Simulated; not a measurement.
## C2H9SSi+: structure from calculated spectroscopic constants

These gas-phase data were calculated for one isomer of C2H9SSi+ at B3LYP/6-31G* (harmonic, unscaled wavenumbers; equilibrium rotational constants with average atomic masses):

* rotational constants: 4.862, 2.848, 2.041 GHz
* all wavenumbers above 1500 cm⁻¹: 3146, 3146, 3121, 3121, 3051, 3050, 2691, 2675, 2312

Candidates:

(1) `C[SiH](C)[SH2+]`, a singlet
(2) `C[SiH2][SH+]C`, a singlet
(3) `C[S+](C)[SiH3]`, a singlet

**Question.** Assign the data to one candidate and say why.

**Answer.** Candidate (1). The band at 2691 cm⁻¹ lies where the S–H stretch is expected; (3) has no mode between 2500 and 2800 cm⁻¹. 2 modes lie between 2500 and 2800 cm⁻¹, one for each S–H bond, while (2) has 1.

The same quantities for all candidates:

|  | rotational constants (GHz) | wavenumbers above 1500 cm⁻¹ | E above the lowest, B3LYP/6-31G* (kcal/mol) |
| --- | --- | --- | --- |
| (1) | 4.862, 2.848, 2.041 | 3146, 3146, 3121, 3121, 3051, 3050, 2691, 2675, 2312 | 0.0 |
| (2) | 9.76, 2.079, 1.814 | 3210, 3201, 3152, 3127, 3097, 3054, 2673, 2335, 2307 | 4.8 |
| (3) | 5.531, 3.006, 2.3 | 3194, 3192, 3190, 3190, 3087, 3086, 2355, 2344, 2302 | 9.9 |

Harmonic stretches to hydrogen usually lie a few per cent above observed fundamentals. Each candidate is one conformer. Programs: an electronic-structure code.

Run times: 6 timed runs behind this (inputs of 13 atoms) took 26 s to 4.3 min of wall time each (median 2.5 min), on one thread of Arm Neoverse V1. Launch command: `dft run input.yaml --threads 1 --pin off --max-ram 2610MiB --events-out events.jsonl --progress --plain --runs-dir runs`. The hosts were shared, and the program was a development build.
